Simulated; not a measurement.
A made-up structure of C₂H₂AlO, doublet:

```csv
atom,x (Å),y (Å),z (Å)
C1,0.4664,0.5862,0.2983
C2,-0.1493,-0.1847,-0.1044
O3,-0.6959,-1.1743,0.3129
Al4,-1.0695,-1.0410,-1.4525
H5,0.6486,0.4419,1.3638
H6,0.7999,1.3718,-0.4182
```

It is relaxed with PBE-D4/def2-SVP and then PBE0-D4/def2-TZVP. Atoms count as bonded within 1.22 times the sum of their covalent radii (H–H: 0.88 Å). The end point is not checked to be a true minimum.

Problem. Does its bonding change? (A judgement: the text doesn't fix the answer.)

Solution. Computed: No: no bond forms or breaks.

Where it ends: The first stage lowers the energy by 4.94 eV in 7 steps. It ends as C₂H₂AlO ([CH2][C]1[O][Al]1):
C1  (0.573, 0.712, 0.389)
C2  (-0.183, -0.226, -0.133)
O3  (-0.828, -1.308, 0.142)
Al4  (-1.342, -1.382, -1.625)
H5  (0.829, 0.685, 1.447)
H6  (0.952, 1.520, -0.220)
(Å)

Labels in which every atom is bracketed show which atoms are joined, not bond orders.

For scale, one of the runs: PBE0-D4/def2-TZVP relaxation, 142 basis functions, launched by `dft run in.yaml --threads 2 --pin off --events-out ev --progress --plain --max-ram 4352MiB`. Hardware: 2 CPU threads of an Arm Neoverse N1, shared host. Wall time about 68 s.
